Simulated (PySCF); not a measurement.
This PySCF input asks for the NMR shieldings of `CN[Si@H](N=C)[As](C)C`, C4H13AsN2Si; the geometry comes from GFN2-xTB.

```python
import basis_set_exchange as bse
import numpy as np
from pyscf import gto, dft
from pyscf.prop import nmr

atoms = """
C    -0.894977   -2.890446   -0.712618
N    -1.265422   -1.792691   -0.251781
Si   -0.669829   -0.197516   -0.529449
N    -2.097482    0.743292   -0.364006
C    -2.048680    2.154579   -0.097784
As    0.756422    0.338370    1.232339
C     1.980777    1.486547    0.180583
C     1.853810   -1.297478    1.124800
H    -1.331191   -3.809274   -0.328011
H    -0.147350   -3.017702   -1.502697
H    -0.021779   -0.068234   -1.868749
H    -2.893874    0.487883   -0.926909
H    -2.983285    2.488649    0.356627
H    -1.868542    2.756108   -0.998041
H    -1.235552    2.342263    0.609407
H     1.502390    2.434563   -0.063712
H     2.877586    1.705839    0.762223
H     2.283283    1.001583   -0.747011
H     1.274836   -2.155196    1.463920
H     2.733286   -1.208997    1.763526
H     2.186654   -1.485199    0.104171
"""
names = dict.fromkeys(["C", "N", "Si", "As", "H"], "pcSseg-1")
basis = {el: gto.basis.parse(bse.get_basis(n, elements=[el], fmt="nwchem")) for el, n in names.items()}
mol = gto.M(atom=atoms, basis=basis, charge=0, verbose=0)
mf = dft.RKS(mol, xc="PBE0")
mf.grids.level = 2
mf.grids.alignment = dft.numint.BLKSIZE   # the property module wants whole blocks of grid points
mf.conv_tol = 1e-9
mf.kernel()

calc = nmr.RKS(mf)   # GIAO
C = mf.mo_coeff
Co = C[:, mf.mo_occ > 0]
resp = mf.gen_response(singlet=True, hermi=2)
def vind(x):   # induced exchange potential for any number of trial vectors
    d = np.einsum("pi,xij,qj->xpq", C, 2 * x.reshape(-1, C.shape[1], Co.shape[1]), Co, optimize=True)
    return np.einsum("xpq,pi,qj->xij", resp(d - d.transpose(0, 2, 1)), C, Co, optimize=True).ravel()
mo1, _ = nmr.rhf.solve_mo1(calc, with_cphf=vind)
sigma = calc.kernel(mo1)
for i, s in enumerate(sigma):   # ppm
    w = np.linalg.eigvalsh((s + s.T) / 2)
    print("%2d %-2s iso %8.1f  s11 %8.1f  s22 %8.1f  s33 %8.1f" % (i, mol.atom_pure_symbol(i), w.mean(), *w))
```

Task: What does it print?

Result: 
```
 0 C  iso     14.3  s11    -82.4  s22     -4.6  s33    129.9
 1 N  iso   -171.3  s11   -592.7  s22   -188.4  s33    267.0
 2 Si iso    344.9  s11    309.0  s22    354.6  s33    371.2
 3 N  iso    238.7  s11    209.3  s22    232.4  s33    274.2
 4 C  iso    155.2  s11    134.9  s22    147.7  s33    183.0
 5 As iso   1674.1  s11   1543.7  s22   1696.2  s33   1782.5
 6 C  iso    178.9  s11    165.3  s22    181.3  s33    190.0
 7 C  iso    180.8  s11    164.5  s22    186.4  s33    191.4
 8 H  iso     23.0  s11     21.7  s22     22.5  s33     24.7
 9 H  iso     22.8  s11     19.9  s22     21.9  s33     26.5
10 H  iso     26.0  s11     22.1  s22     24.8  s33     31.0
11 H  iso     31.4  s11     21.8  s22     29.7  s33     42.7
12 H  iso     28.6  s11     23.7  s22     26.2  s33     36.0
13 H  iso     28.8  s11     24.2  s22     26.1  s33     36.1
14 H  iso     28.8  s11     23.3  s22     31.4  s33     31.8
15 H  iso     30.8  s11     24.9  s22     28.4  s33     39.2
16 H  iso     30.6  s11     25.1  s22     27.4  s33     39.3
17 H  iso     30.7  s11     25.5  s22     28.5  s33     38.3
18 H  iso     31.2  s11     25.5  s22     28.2  s33     40.1
19 H  iso     30.7  s11     25.0  s22     27.6  s33     39.4
20 H  iso     31.1  s11     25.9  s22     28.8  s33     38.5
```

These numbers come from an equivalent density-fitted implementation of the same equations, which agrees with the script to about 0.01 ppm for H and up to a few tenths of a ppm for heavy atoms, so last digits may differ.

Relativistic effects, spin–orbit coupling among them, are left out; they matter for As and for the light atoms bonded to it.

Size and cost of the density-fitted run: 232 basis functions, 100 s wall time on 1 thread of an Arm Neoverse N1, shared host; peak memory 0.98 GiB.
